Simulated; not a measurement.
`[CH3][Zn][O]C=N` + `FC(F)(F)[SeH]` → `[CH3][Zn][Se]C(F)(F)F` + `N=CO`  (ligand exchange at a Zn–O bond)

Isolated molecules relaxed with PBE0-D4/def2-TZVP; ΔE leaves out vibrations. CCSD(T)/CBS is the MP2 limit (def2-TZVPP, def2-QZVPP) plus CCSD(T) − MP2 in def2-TZVPP, frozen cores. This one scheme is used for every species. DFT in def2-TZVPP. For Se outer-core shells are correlated without core-valence functions, which leaves a few kJ/mol of doubt a bond. Scalar relativity is left out up to krypton. One conformer a species, not always the lowest.

```
             level  ΔE (kcal/mol)
         CAM-B3LYP          -16.4
CCSD(T)/def2-TZVPP          -16.2
```

Task: What does CCSD(T)/CBS give? (Estimate.)

Result: The calculation gave: -18.1 kcal/mol. The listed levels differ from it by 1.7, 1.9 kcal/mol.

Largest T1 diagnostic among the species: 0.016.

From PBE to PBE0 (25 % exact exchange), in def2-TZVPP and without D4, ΔE moves by −1.6 kcal/mol. In def2-TZVPP, CCSD(T) changes the Hartree–Fock value by +2.7 kcal/mol (the triples alone add +0.3 kcal/mol) and MP2 by +2.0 kcal/mol.

Wall-clock times of runs on species here (6 to 10 atoms): PBE0-D4/def2-TZVPP single point (4 runs), 0.85 to 14 s each on 2 to 4 threads; CCSD(T)/def2-QZVPP single point, 9.2 min on 2 threads. The processor was Arm Neoverse V2 (where recorded). Some hosts were shared, so the times are rough. The program was a development build.
